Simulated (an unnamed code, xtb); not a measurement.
One start, two levels: [WF5(OH)]+, ligands placed rigidly round W1: pentagonal pyramidal.

```xyz
8

W     -0.3063    -0.0319     0.1396
F      0.2619     1.1725     1.4073
F     -0.4836     1.1542    -1.2834
F     -2.0811     0.5194     0.0355
F     -1.3367    -1.1122     1.2520
F      0.7212    -1.4854     0.6842
O      1.2081    -0.0833    -0.8564
H      2.0167    -0.1334    -1.3788
```
Charge +1, spin multiplicity 2.

With GFN2-xTB as run in xtb 6.7.1 the first stationary point (minimum) lies 24.7 kcal/mol below the start; the intended bonds are there, in a shape that is octahedral, trans F/F, F/F, F/O; point group C2v.

### Question
What does PBE0/def2-TZVP with def2 ECPs, unrestricted as run in the unnamed code give from the same start?

### Answer
The same connectivity: the first stationary point (minimum) lies 64.4 kcal/mol below the start; the intended bonds are there, in a shape that is six-coordinate with largest angles of 180° and 165°, trans F/F, F/F, F/O; point group Cs.
Bonds (Å): W1–F2 1.807, W1–F3 1.807, W1–F4 1.803, W1–F5 1.777, W1–F6 1.814, W1–O7 2.234, O7–H8 0.985; angles (°): F2–W1–F3 154.3, F2–W1–F4 88.7, F2–W1–F5 102.9, F2–W1–F6 88.0, F2–W1–O7 77.1, F3–W1–F4 88.7, F3–W1–F5 102.9, F3–W1–F6 88.0, F3–W1–O7 77.2, F4–W1–F5 98.0, F4–W1–F6 165.1, F4–W1–O7 81.6, F5–W1–F6 97.0, F5–W1–O7 179.6 (the first ones only). Spin–orbit coupling is left out, which matters for heavy atoms. The multiplicity was held at 2; other spin states were not compared, and one may lie lower.
GFN2-xTB: This xTB method has no spin polarisation; the multiplicity only sets the occupations.
PBE0: <S²> = 0.75. Bonds are judged by distance (1.2 times the sum of covalent radii, 1.32 for bridging hydrogen, 1.5 where pieces are held stiffly; atoms across a flat four-ring of two O, N, S or halogen bridges, and doubly bridged s-block atoms, are not joined).
